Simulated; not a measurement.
Abridged output of a molecular run:

```
Functional definition: HF
  name "HF"
  cite "Fock, Z. Phys. 61, 126 (1930) doi:10.1007/BF01340294"
  parent pbe
  exchange = exact_x
  correlation = 0
1507 factors; integrals over basis functions are off by at most 1.6e-3 eV
mean field evaluation 1: about -12365.9801 eV, gradient 4.1e1 eV
mean field evaluation 2: about -12365.9884 eV, gradient 4.1e1 eV
mean field evaluation 4: about -12370.7318 eV, gradient 5.2e0 eV
mean field evaluation 8: about -12370.8106 eV, gradient 1.0e-4 eV
mean field -12370.81059111 eV, -454.6189039868 hartree, gradient 1.7e-6 eV, S^2 0.000000; 0 other end points of the search recorded, 0 dependent functions left out
10 core orbitals not correlated: weight in the atoms' cores, before any rotation towards them, 1.000 or more for the frozen orbitals, at most 0.000 for the correlated occupied ones
reference -12370.81059111 eV, -454.6189039868 hartree; 18, 18 occupied and 120, 120 virtual orbitals, 1507 factors
second order -22.41720851 eV of doubles, -0.00000000 eV of singles
cycle   1  -23.71282456 eV  change    -1.3e0 eV  update   1.1e-1
cycle   2  -24.36278357 eV  change   -6.5e-1 eV  update   3.2e-2
cycle   3  -24.49375537 eV  change   -1.3e-1 eV  update   1.7e-2
cycle   4  -24.49062227 eV  change    3.1e-3 eV  update   5.8e-3
cycle   5  -24.49110193 eV  change   -4.8e-4 eV  update   3.0e-3
cycle   6  -24.49054778 eV  change    5.5e-4 eV  update   9.4e-4
cycle   7  -24.49010421 eV  change    4.4e-4 eV  update   3.0e-4
cycle   8  -24.49009705 eV  change    7.2e-6 eV  update   7.9e-5
cycle   9  -24.49009705 eV  change   -5.1e-9 eV  update   2.2e-5
perturbative correction -0.73277923 eV, -0.0269291399 hartree
Total energy: -12396.03346739 eV, -455.5458275935 hartree
```

Its atoms:

Z-matrix (Å, degrees):
```
C
C 1 1.529
H 1 1.092 2 110.4
H 1 1.094 2 110.6 3 -119.5
H 1 1.093 2 111.3 3 120.6
C 2 1.529 1 109.3 3 -179.5
C 2 1.521 1 109.4 3 -59.6
N 2 1.458 1 109.5 3 60.5
H 6 1.092 2 110.4 1 179.5
H 6 1.094 2 110.6 1 -61.0
H 6 1.093 2 111.3 1 58.9
H 7 1.093 2 111.1 1 -179.7
H 7 1.092 2 110.3 1 -59.9
H 7 1.093 2 111.1 1 59.9
Al 8 1.771 2 135.0 1 -119.9
H 8 1.013 2 110.1 1 60.0
H 15 1.582 8 122.0 2 -0.1
H 15 1.585 8 114.5 2 180.0
```

(1) Which basis set was used?
A. def2-TZVPPD
B. cc-pV(Q+d)Z
C. cc-pV(T+d)Z
D. def2-SVP

(2) Write the keys of the input that set method, charge and spin (a neutral closed shell needs none for the last two).

Results:

(1) D. It gives 148 functions.

(2) 
```yaml
correlation: {method: ccsd_t}
```

Wall-clock time of a run on this molecule (18 atoms): CCSD(T)/def2-SVP single point, 30 s. It ran on 4 threads of Arm Neoverse V1. The host was shared, and the program was a development build.
